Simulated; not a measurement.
Program: an electronic-structure code. Geometries: PBE0-D4/def2-TZVP. ΔE: electronic, gas phase. CCSD(T)/CBS is the MP2 limit (def2-TZVPP, def2-QZVPP) plus CCSD(T) − MP2 in def2-TZVPP, frozen cores. This one scheme is used for every species. Functionals use def2-TZVPP. B3LYP here is the variant with VWN-RPA as its local correlation; programs differ in this. One conformer a species, not always the lowest.

Reaction (cleavage of the Si–Al bond): `OB[SiH2][AlH2]` + CH₃OH → `CO[SiH2]BO` + `[AlH3]`

(1) Is it downhill or uphill in electronic energy at CCSD(T)/CBS, and by how much? (Estimate.)

(2) What do these levels give: PBE-D4, PBE0-D4, B3LYP-D4, B2PLYP, r2SCAN, PBE0, B3LYP, SCS-MP2/def2-TZVPP, CCSD(T)/def2-TZVPP, MP2/def2-QZVPP, SCS-MP2/def2-QZVPP, HF/CBS(def2)? (Estimate.)

Largest T1 diagnostic among the species: 0.015.

Results:

(1) Computed: Downhill: ΔE = -78.4 kJ/mol.

(2) The program gave: PBE-D4 -55.2, PBE0-D4 -60.7, B3LYP-D4 -81.4, B2PLYP -83.3, r2SCAN -71.1, PBE0 -58.8, B3LYP -77.8, SCS-MP2/def2-TZVPP -90.6, CCSD(T)/def2-TZVPP -78.1, MP2/def2-QZVPP -87.7, SCS-MP2/def2-QZVPP -91.1, HF/CBS(def2) -98.0 kJ/mol.

In def2-TZVPP, CCSD(T) changes the Hartree–Fock value by +18.1 kJ/mol (the triples alone add +2.0 kJ/mol) and MP2 changes it by +9.2 kJ/mol. From PBE to PBE0 (25 % exact exchange), in def2-TZVPP and without D4, ΔE moves by −6.0 kJ/mol.

Wall times of runs on species here (4 to 12 atoms): PBE0-D4/def2-TZVPP single point (4 runs), 0.35 to 3.1 s each on 2 to 4 threads; CCSD(T)/def2-QZVPP single point (2 runs), 4.9 to 87 s each on 2 threads. They ran on AMD EPYC 9B45 or Arm Neoverse V1 (where recorded). Some hosts were shared with other jobs. The program was a development build.
